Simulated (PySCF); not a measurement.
Homolysis of single bonds, series cyclopropyl-X. Gas-phase values, no solvent. One relaxed conformer stands for each flexible species; it need not be the lowest. Strings in code marks are SMILES.

The four lowest singlet excitations (Tamm–Dancoff). Method: PySCF 2.14.0 with TPSSh-D3(BJ)/def2-TZVP. Excitations are Tamm–Dancoff values on a coarser integration grid. The basis has no diffuse functions, so Rydberg states are missing or too high.

```csv
state,energy (eV),wavelength (nm),oscillator strength
S1,5.93,209,0.000
S2,6.28,198,0.004
S3,7.54,164,0.007
S4,7.67,162,0.040
```

Problem. Identify which member gives these states.
(A) `[C-]#[N+]C1CC1`
(B) `FC1CC1`
(C) `BrC1CC1`
(D) `CCC1CC1` (C–C–C–C torsion 155°)

Solution. C, `BrC1CC1`
